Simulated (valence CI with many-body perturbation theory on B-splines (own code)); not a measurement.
Cf⁵⁸⁺: key properties

Level of theory: valence CI with perturbative core correlation (CI+MBPT): four valence electrons over a frozen Dirac-Fock core [Kr], radial functions for each j: 7 s, 7 p, 8 d, 6 f, 4 g, 1 h, with the one-electron correlation potential Σ1, the two-electron term Σ2, the three-electron term Σ3, Breit, model QED; selected CI, second order for the rest, scaled by the run's own slope (own B-spline code, finite nucleus).

The last digits are not significant, and no measured levels were compared; by estimate large intervals hold to a few tenths of a per cent, small ones and those within an open d or f shell to about a per cent. The list stops below the first excitations out of the core. Only levels of the ground parity were solved; by the run's estimate the other parity begins above the list, which can be wrong where configurations are misplaced.

Levels are named by their leading jj configuration (3d3/2^4 stands for four electrons in 3d with j = 3/2), which in mixed levels can hold well under half, so a name can repeat and another be missing.

Rates and lifetimes use the calculated energies. Strong lines usually hold to 10 to 20 %, long lifetimes can be off by a factor of two.

Q: What is the ground level?

A: (4d3/2^4) J=0, composition 61 % 4d4 3P + 22 % 4d4 5D + 16 % 4d4 1S.

Q: What is the ionisation energy?

A: 3748.5 eV; NIST lists 3747 ± 6 eV (theoretical).

Q: How well does LS coupling describe the low levels?

A: Among the lowest 19 levels the leading LS term, summed over configurations, holds 50 % on average. For single configurations the figures are 50 % in LS and 99 % in jj coupling. Terms mix most in the J = 2 level at 84.64 eV, where the leading one holds 24 %.

The run behind this took 51 s (wall time) on one thread of Intel Xeon 6975P-C (Granite Rapids). The host was shared with other jobs, which can slow a run.
